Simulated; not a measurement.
Results of a calculation; reference values are marked as such.
The berkelium ion Bk56+, 41 electrons, occupied as [Kr] 4d5. Level of theory: non-relativistic Kohn-Sham, LDA (Slater exchange, Perdew-Wang correlation), spin-unpolarised, spherical densities, point nucleus; relativity is left out, which matters for an element this heavy (a radial shooting solver on a logarithmic mesh with Libxc functionals).

Unscreened Slater integrals over Kohn-Sham orbitals (hartree).

\begin{tabular}{lr}
integral & value \\ \hline
F0(4d,4d) & 3.0803 \\
F2(4d,4d) & 1.5706 \\
F4(4d,4d) & 1.0728 \\
F0(4d,4p) & 3.0006 \\
F2(4d,4p) & 1.5286 \\
G1(4d,4p) & 1.8282 \\
G3(4d,4p) & 1.1906 \\
F0(4d,4s) & 2.9715 \\
G2(4d,4s) & 1.3802 \\
F0(4d,3d) & 3.9222 \\
F2(4d,3d) & 1.2007 \\
F4(4d,3d) & 0.61001 \\
G0(4d,3d) & 0.36955 \\
G2(4d,3d) & 0.48213 \\
G4(4d,3d) & 0.38439 \\
F0(4p,4p) & 2.9391 \\
F2(4p,4p) & 1.5310 \\
F0(4p,4s) & 2.9127 \\
G1(4p,4s) & 1.9489 \\
F0(4p,3d) & 3.7354 \\
F2(4p,3d) & 1.0666 \\
G1(4p,3d) & 0.34206 \\
G3(4p,3d) & 0.34638 \\
F0(4s,4s) & 2.8893 \\
F0(4s,3d) & 3.6629 \\
G2(4s,3d) & 0.32054 \\
F0(3d,3d) & 6.9630 \\
F2(3d,3d) & 3.5996 \\
F4(3d,3d) & 2.3283 \\
\end{tabular}

Derived for the open shells (J is the average intra-shell exchange parameter used in DFT+U). 4d: Racah B = F2/49 - 5 F4/441 = 0.01989 hartree, C = 35 F4/441 = 0.08514 hartree, C/B = 4.28, F4/F2 = 0.683, J = (F2 + F4)/14 = 0.1888 hartree.

Timing: the calculation behind this took 0.08 s on one thread (processor not recorded).
